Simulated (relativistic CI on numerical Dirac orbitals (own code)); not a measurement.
# What each ingredient does to the levels of Ra XX

Base calculation: Dirac-Coulomb-Breit CI, KLI orbitals optimised for each configuration, QED by a radiative potential, unscaled Slater integrals.

Configuration list (outside the closed core [Kr] 4d10): 4f¹⁴5s²5p⁶5d, 4f¹⁴5s²5p⁶5f, 4f¹⁴5s²5p⁵5d², 4f¹⁴5s²5p⁶6s, 4f¹⁴5s5p⁶5d², 4f¹⁴5s²5p⁶5g, 4f¹⁴5s²5p⁵5d5f, 4f¹⁴5s²5p⁶6p, 4f¹⁴5s²5p⁶6d, 4f¹⁴5s5p⁶5d5f, 4f¹⁴5s²5p⁵5d5g, 4f¹⁴5s²5p⁵5d6s, 4f¹⁴5s²5p⁶7s, 4f¹⁴5s²5p⁶6f, 4f¹⁴5s5p⁶5d5g, 4f¹⁴5s²5p⁶7p, 4f¹⁴5s²5p⁵5d6p, 4f¹³5s²5p⁶5d², 4f¹⁴5s²5p⁶7d, 4f¹⁴5s²5p⁶8s, 4f¹⁴5p⁶5d³, 4f¹⁴5p⁵5d⁴, 4f¹⁴5p⁵5d³5f, 4f¹⁴5p⁶5d5f², 4f¹⁴5p⁶5f³, 4f¹⁴5p⁵5d²5f², 4f¹⁴5p⁶5f²6s, 4f¹⁴5p⁶5f²5g, 4f¹⁴5p⁵5d5f³. Double excitations out of closed p, d and f shells are left out; levels of such configurations are missing from the list, as are those of other unlisted configurations, and high levels can miss mixing partners. These lack a partner that the ground configuration has and come out too high: 4f¹⁴5s²5p⁵5d5g, 4f¹⁴5s²5p⁵5d6s, 4f¹⁴5s²5p⁵5d6p, 4f¹³5s²5p⁶5d², 4f¹⁴5s²5p⁶6p.

Variants: (1) P86 correlation estimate. Shifts of the energy above 4f¹⁴5s²5p⁶5d ²D3/2, in cm⁻¹, for the lowest level and the first level of each name with at least 55 % of one term (blank where a level changes its place among those of its configuration and J or its character, or is not in the variant):

```
                Level     Base   Δ(1)
   4f¹⁴5s²5p⁶5d ²D3/2        0      0
   4f¹⁴5s²5p⁶5d ²D5/2    62034      0
 4f¹⁴5s²5p⁵5d² ⁴D°1/2   679675  +1450
 4f¹⁴5s²5p⁵5d² ⁴G°9/2   745585  +1460
   4f¹⁴5s²5p⁶6s ²S1/2   810842  +8356
 4f¹⁴5s²5p⁵5d² ²P°1/2   843601  +1458
 4f¹⁴5s²5p⁵5d² ²P°3/2   890298  +1454
  4f¹⁴5s²5p⁶5f ²F°7/2   962938  +2553
  4f¹⁴5s²5p⁶5f ²F°5/2   965536  +2448
  4f¹⁴5s²5p⁶6p ²P°1/2  1015861  +9204
  4f¹⁴5s²5p⁶6p ²P°3/2  1153882  +9265
   4f¹⁴5s²5p⁶6d ²D3/2  1469374  +9381
4f¹⁴5s²5p⁵5d6s ⁴P°1/2  1489628  +9402
   4f¹⁴5s²5p⁶6d ²D5/2  1496505  +9356
4f¹⁴5s²5p⁵5d6s ⁴P°3/2  1507539  +9402
   4f¹⁴5s5p⁶5d² ⁴F3/2  1513085  +2717
4f¹⁴5s²5p⁵5d6s ²P°1/2  1516736  +9401
```

At this charge energies of transitions that change n are usually good to better than 1 %, and those within a shell (Δn = 0) to a few per cent.

Ionisation energy from the two ground configurations alone: base 434.745 eV; P86 correlation estimate 436.365 eV. The NIST ASD value (theoretical) is 435 eV.

LS names give the leading component of a level, which can be under half, so a name can repeat, a term be missing and a line seem to break the LS rules.

Two timed runs behind this took 12 s of wall time each, on one thread of Arm Neoverse V2. The hosts were shared with other jobs.
